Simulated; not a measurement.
Reactions of C3H9MgN, SMILES `[CH3][Mg][N](C)C`.

Gas-phase electronic energies from the program, PBE0-D4/def2-TZVP geometries. CCSD(T)/CBS is the MP2 limit (def2-TZVPP, def2-QZVPP) plus CCSD(T) − MP2 in def2-TZVPP, frozen cores. This one scheme is used for every species. For Mg outer-core shells are correlated without core-valence functions, which leaves a few kJ/mol of doubt a bond. One conformer a species, not always the lowest.

Order these by ΔE at CCSD(T)/CBS, lowest first. (Best estimate.)
A. `[CH3][Mg][N](C)C` + CH₃OH → `C[O][Mg][CH3]` + `CNC`
B. `[CH3][Mg][N](C)C` + `O[SiH](F)S` → `CS[SiH](O)F` + `C[N](C)[MgH]`
C. `[CH3][Mg][N](C)C` + NH₃ → `[CH3][Mg][NH2]` + `CNC`
D. `[CH3][Mg][N](C)C` + `O[SiH3]` → `[CH3][Mg][O][SiH3]` + `CNC`
E. `[CH3][Mg][N](C)C` + `CBN` → `CBNC` + `C[N](C)[MgH]`

D (-1.23 eV), A (-0.80 eV), C (-0.10 eV), B (+0.49 eV), E (+0.69 eV).

Largest T1 diagnostic: 0.012, for `O[SiH](F)S`.

Wall times of runs on species here: PBE0-D4/def2-TZVP vibrational analysis (12 runs), 7.5 s to 3.7 min each. They ran on 2 to 4 threads of various AMD EPYC, Arm Neoverse and Intel Xeon processors (where recorded). Some shared hosts; development build.
